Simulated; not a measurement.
Two isomers of CH6GeSSi: A = `[SiH3][GeH]1[CH2][S]1`, B = `[SiH3][C](=S)[GeH3]`.

Computed with an electronic-structure code on PBE0-D4/def2-TZVP structures; ΔE is electronic, products minus reactants. CCSD(T)/CBS is the MP2 limit (def2-TZVPP, def2-QZVPP) plus CCSD(T) − MP2 in def2-TZVPP, frozen cores. Functionals use def2-TZVPP. B3LYP here is the variant with VWN-RPA as its local correlation; programs differ in this. For Ge outer-core shells are correlated without core-valence functions, which leaves a few kJ/mol of doubt a bond. Scalar relativity is left out up to krypton.

A:

```xyz
10

Si    0.002   -1.824   -0.358
Ge    0.094    0.227    0.809
C     0.114    1.877   -0.209
S    -1.598    1.575    0.376
H     1.329   -2.494   -0.339
H    -0.388   -1.510   -1.754
H    -1.004   -2.719    0.269
H     0.616    0.314    2.248
H     0.240    1.815   -1.285
H     0.596    2.739    0.243
```

B:

```xyz
10

Si    1.012   -1.311   -0.417
C     0.536    0.431    0.136
S     1.738    1.471    0.445
Ge   -1.331    1.046    0.341
H     1.925   -1.896    0.596
H    -0.193   -2.172   -0.559
H     1.699   -1.211   -1.729
H    -1.502    1.563    1.776
H    -2.318   -0.104    0.071
H    -1.567    2.184   -0.661
```

(1) Which is lower in electronic energy at CCSD(T)/CBS, and by how much? (An estimate is asked.)

(2) Give E(B) − E(A) in kJ/mol with MP2/def2-TZVPP, HF/def2-TZVPP, PBE-D4, CCSD/def2-TZVPP, PBE0-D4, B3LYP, B2PLYP. (Best estimate.)

Largest T1 diagnostic: 0.014.

Results:

(1) Computed: A, by 108.9 kJ/mol.

(2) Computed: MP2/def2-TZVPP 111.1, HF/def2-TZVPP 90.7, PBE-D4 121.7, CCSD/def2-TZVPP 102.1, PBE0-D4 128.8, B3LYP 102.5, B2PLYP 102.6. None reverses the order clearly.

In def2-TZVPP, CCSD(T) changes the Hartree–Fock value by +10.3 kJ/mol (the triples alone add −1.1 kJ/mol) and MP2 changes it by +20.4 kJ/mol. From PBE to PBE0 (25 % exact exchange), in def2-TZVPP and without D4, E(B) − E(A) moves by +6.9 kJ/mol.

Wall-clock times of runs on species here (10 atoms): PBE-D4/def2-TZVPP single point (2 runs), 0.95 to 3.1 s each; PBE0-D4/def2-TZVPP single point (2 runs), 1.2 to 4 s each; MP2/def2-QZVPP single point (2 runs), 7.5 to 29 s each; PBE0-D4/def2-TZVP relaxation (2 runs), 16 to 23 s each; CCSD(T)/def2-TZVPP single point (2 runs), 39 s to 2.8 min each. They ran on 4 threads of AMD EPYC 9R45 or Arm Neoverse V1. The hosts were shared, so the times are rough. The program was a development build.
